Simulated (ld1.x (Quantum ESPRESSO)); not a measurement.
# Cr (Z = 24): PAW pseudisation with PBE, scalar-relativistic reference atom.

The input file (ld1.x (Quantum ESPRESSO) 7.5):

```
&input
   title='Cr', zed=24., rel=1, dft='PBE', iswitch=3,
   config='[Ar] 3d5 4s0.5 4p0.5',
   nld=3, rlderiv=2.05, eminld=-7.0, emaxld=5.0, deld=0.02
 /
 &inputp
   pseudotype=3, lpaw=.true., tm=.true., lloc=-2, rcloc=1.10,
   nlcc=.true., rcore=0.90,
   which_augfun='BESSEL', rmatch_augfun=1.30,
   file_pseudopw='Cr.UPF', file_wfcaegen='ae.wfc', file_wfcncgen='nc.wfc', file_beta='beta', file_chi='chi', file_wfcusgen='us.wfc'
 /
6
3S  1  0   2.00   0.00  1.40  1.65  0.0
4S  2  0   0.50   0.00  1.40  1.65  0.0
3P  2  1   6.00   0.00  1.50  1.90  0.0
4P  3  1   0.50   0.00  1.50  1.90  0.0
3D  3  2   5.00   0.00  1.35  1.45  0.0
3D  3  2   0.00   0.05  1.35  1.45  0.0
 &test
   configts(1)='3s2 3p6 3d5 4s0.5 4p0.5'
 /
```

Command:

```bash
ld1.x < Cr.in > Cr.out
```

Resulting log (shortened: banner, matrices, multipoles, cross overlaps and the repeated all-electron block are left out):

```
Program LD1 v.7.5
     --------------------------- All-electron run ----------------------------

     Cr
     scalar relativistic calculation

     atomic number is 24.00
     dft =PBE   lsd =0 sic =0 latt =0  beta=0.20 tr2=1.0E-14
     Exchange-correlation= PBE
                           (   1   4   3   4   0   0   0)
     mesh =1183 r(mesh) =  99.18097 a.u. xmin = -7.00 dx = 0.01250
     1 Ry =  13.60569312 eV, c = 137.03599908

     n l     nl                  e(Ry)          e(Ha)          e(eV)
     1 0     1S 1( 2.00)      -432.2966      -216.1483     -5881.6954
     2 0     2S 1( 2.00)       -49.0831       -24.5416      -667.8099
     2 1     2P 1( 6.00)       -41.2597       -20.6299      -561.3674
     3 0     3S 1( 2.00)        -5.4915        -2.7458       -74.7160
     3 1     3P 1( 6.00)        -3.3939        -1.6970       -46.1769
     3 2     3D 1( 5.00)        -0.2662        -0.1331        -3.6224
     4 0     4S 1( 0.50)        -0.3315        -0.1658        -4.5104
     4 1     4P 1( 0.50)        -0.1019        -0.0509        -1.3861

     final scf error:  2.7E-15 reached in  27 iterations

     Etot =   -2100.945679 Ry,   -1050.472840 Ha,  -28584.822180 eV

     Ekin =    2122.213263 Ry,    1061.106631 Ha,   28874.182395 eV
     Encl =   -5012.512885 Ry,   -2506.256442 Ha,  -68198.712087 eV
     Eh   =     886.538850 Ry,     443.269425 Ha,   12061.975539 eV
     Exc  =     -97.184907 Ry,     -48.592454 Ha,   -1322.268028 eV

     normalization and overlap integrals

     s(1S/1S) =  1.000000  <r> =   0.0636  <r2> =    0.0054  r(max) =   0.0417
     s(2S/2S) =  1.000000  <r> =   0.2931  <r2> =    0.1015  r(max) =   0.2428
     s(2P/2P) =  1.000000  <r> =   0.2598  <r2> =    0.0831  r(max) =   0.1988
     s(3S/3S) =  1.000000  <r> =   0.9022  <r2> =    0.9407  r(max) =   0.7764
     s(3P/3P) =  1.000000  <r> =   0.9664  <r2> =    1.1043  r(max) =   0.7961
     s(3D/3D) =  1.000000  <r> =   1.4911  <r2> =    3.1776  r(max) =   0.8369
     s(4S/4S) =  1.000000  <r> =   3.3853  <r2> =   13.3715  r(max) =   2.7100
     s(4P/4P) =  1.000000  <r> =   5.1050  <r2> =   31.3266  r(max) =   3.8457

     ------------------------ End of All-electron run ------------------------

     --------------------- Generating PAW atomic setup --------------------

      Generating local potential from pseudized AE potential:
      Matching radius rcloc =   1.1000
      Enforcing V''(0)=0 (lloc=-2)

      Local pseudo, rcloc= 1.102 Estimated cut-off energy=    25.88 Ry

      Computing core charge for nlcc:

       r > 0.90 : true rho core
       r < 0.90 : rho core = a sin(br)/r    a=   0.20  b=   3.20

      Integrated core pseudo-charge :   0.06
      Wfc-us  3S rcutus= 1.644  Estimated cut-off energy=    20.46 Ry
      Wfc-us  4S rcutus= 1.644  Estimated cut-off energy=    42.19 Ry
      Wfc-us  3P rcutus= 1.910  Estimated cut-off energy=    23.71 Ry
      Wfc-us  4P rcutus= 1.910  Estimated cut-off energy=    45.02 Ry
      Wfc-us  3D rcutus= 1.451  Estimated cut-off energy=    54.22 Ry
      Wfc-us  3D rcutus= 1.451  Estimated cut-off energy=    55.75 Ry

     Required augmentation: BESSEL   radius:    1.300000
     Suggested rho cutoff for augmentation:  57.63 Ry

     Estimated PAW energy = -247.417074 Ryd

     ------------------- End of pseudopotential generation -------------------

     Computing logarithmic derivative in   2.04565
     Computing logarithmic derivative in   2.04565
     Computing the partial wave expansion
     R is outside the sphere for l=    0 j= 0.00
     R is outside the sphere for l=    0 j= 0.00
     R is outside the sphere for l=    1 j= 0.00
     R is outside the sphere for l=    1 j= 0.00
     R is outside the sphere for l=    2 j= 0.00
     R is outside the sphere for l=    2 j= 0.00

     ---------------------- Testing the pseudopotential ----------------------

     Cr
     scalar relativistic calculation

     atomic number is 24.00   valence charge is 14.00
     dft = SLA  PW   PBX  PBC   lsd =0 sic =0 latt =0  beta=0.20 tr2=1.0E-14
     mesh =1183 r(mesh) =  99.18097 xmin = -7.00 dx = 0.01250

     n l     nl             e AE (Ry)        e PS (Ry)    De AE-PS (Ry)
     1 0     3S   1( 2.00)       -5.49152       -5.49151       -0.00001
     2 1     3P   1( 6.00)       -3.39394       -3.39392       -0.00002
     3 2     3D   1( 5.00)       -0.26624       -0.26623       -0.00001
     2 0     4S   1( 0.50)       -0.33151       -0.33151       -0.00000
     3 1     4P   1( 0.50)       -0.10187       -0.10188        0.00000

     eps = 7.5E-15  iter = 10

     Etot =   -2100.945679 Ry,   -1050.472840 Ha,  -28584.822180 eV
     Etotps =  -247.417004 Ry,    -123.708502 Ha,   -3366.279823 eV

     Ekin =     199.297939 Ry,      99.648970 Ha,    2711.586600 eV
     Encl =    -496.024195 Ry,    -248.012097 Ha,   -6748.752973 eV
     Ehrt =     146.494158 Ry,      73.247079 Ha,    1993.154551 eV
     Ecxc =     -97.184906 Ry,     -48.592453 Ha,   -1322.268001 eV
     (Ecc =      -0.035629 Ry,      -0.017814 Ha,      -0.484753 eV)

     ---------------------- End of pseudopotential test ----------------------
```

The ghost test of this file was not conclusive. Its overlap operator is not positive definite in a basis up to 400 Ry (lowest eigenvalue p -32.78), so the file is unfit for use: the generalised eigenproblem breaks down once the basis is large enough, and its test numbers describe a broken file.

Generation and configuration tests took about 2.2 s on one core of a shared server CPU.
